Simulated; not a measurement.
Polarisabilities and homonuclear dispersion coefficients (atomic units). Code: a radial shooting solver on a logarithmic mesh with Libxc functionals. Model: non-relativistic Kohn-Sham, LDA (Slater exchange, VWN5 correlation), spin-polarised, spherical densities, point nucleus; open shells are filled with parallel spins first (spin-orbit coupling, left out, can overturn this in heavy ions). Response by self-consistent Sternheimer equations with the Hartree and adiabatic LDA kernel. For heavy and open-shell atoms this level of theory can miss by tens of per cent. "Uncoupled" leaves out the induced potential. Quadrupole and octupole values are given only where no p, d or f shell is open. The Sternheimer factor gamma scales a distant field gradient at the nucleus by 1 - gamma.

species,configuration,alpha1 (bohr^3),"alpha1, uncoupled",alpha2 (bohr^5),alpha3 (bohr^7),C6,C8,Sternheimer gamma,recommended alpha1
He,[He],1.658,1.807,3.577,18.62,1.864,21.44,0.435,1.38375 +/- 2e-05
Zn,[Ar] 3d10 4s2,38.51,68.35,325.2,5076,278.6,13200,-9.89,38.67 +/- 0.3
Rh+,[Kr] 4d8,13.41,20.45,-,-,83.28,-,-,-
Fr,[Rn] 7s1,477.8,583.5,20830,648000,9001,1889000,-14.6,317.8 +/- 2.4
Bi+,[Hg] 6p2,30.64,53.10,-,-,292.8,-,-,-
Pm+,[Xe] 4f5 6s1,101.0,140.2,-,-,955.1,-,-,-
Sc3+,[Ar],2.170,3.449,3.683,13.09,5.755,57.24,-11.2,-
At,[Hg] 6p5,41.64,69.75,-,-,524.2,-,-,42 +/- 4
Zr+,[Kr] 4d2 5s1,56.87,86.48,-,-,474.1,-,-,-

Recommended values: Schwerdtfeger and Nagle, table of static dipole polarisabilities (2023 update), measured or computed.

Beside tabulated values, note that relativity, absent from the non-relativistic runs, is large for the heavy elements.

Cost: 9 timed runs behind this took 0.12 to 3.1 s of wall time each (median 1.4 s), on one thread (processor not recorded).
